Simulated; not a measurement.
Species: Ti2+. Configuration: [Ar] 3d2.

All-electron calculation, Dirac Kohn-Sham, LDA (Slater exchange, VWN5 correlation), spin-unpolarised, spherical densities, finite nucleus; open shells fill j = l - 1/2 first; Fermi nuclear charge, rms radius 3.5921 fm. Program: a radial shooting solver on a logarithmic mesh with Libxc functionals.

Energy parts (eV):
part                      energy
total                 -23155.750
kinetic                23368.917
electron-nucleus      -54819.672
Hartree                 9375.883
exchange-correlation   -1080.878

Orbitals (lengths in bohr, moments of r in powers of bohr):
| orbital | occ. | eigenvalue (eV) | <1/r> | <r^2> | <r> |
|---|---|---|---|---|---|
| 1s1/2 | 2 | -4871.501 | 21.76 | 0.006538 | 0.06973 |
| 2s1/2 | 2 | -551.2712 | 4.547 | 0.1255 | 0.3257 |
| 2p1/2 | 2 | -463.6543 | 4.487 | 0.1028 | 0.2885 |
| 2p3/2 | 4 | -457.8954 | 4.430 | 0.1046 | 0.2912 |
| 3s1/2 | 2 | -78.2415 | 1.399 | 1.174 | 1.009 |
| 3p1/2 | 2 | -55.1944 | 1.276 | 1.371 | 1.079 |
| 3p3/2 | 4 | -54.5279 | 1.264 | 1.392 | 1.087 |
| 3d3/2 | 2 | -19.9497 | 0.9287 | 2.588 | 1.425 |
| 3d5/2 | 0 | -19.8973 | 0.9263 | 2.600 | 1.428 |

The highest occupied level is 3d3/2 at -19.950 eV. Summed over all electrons, <r^2> = 16.73 bohr^2, which gives a Langevin (diamagnetic) susceptibility term of -13.2 x 10^-6 cm^3/mol.

Time and hardware: the calculation behind this needed 0.12 s (wall time) on one thread (processor not recorded).
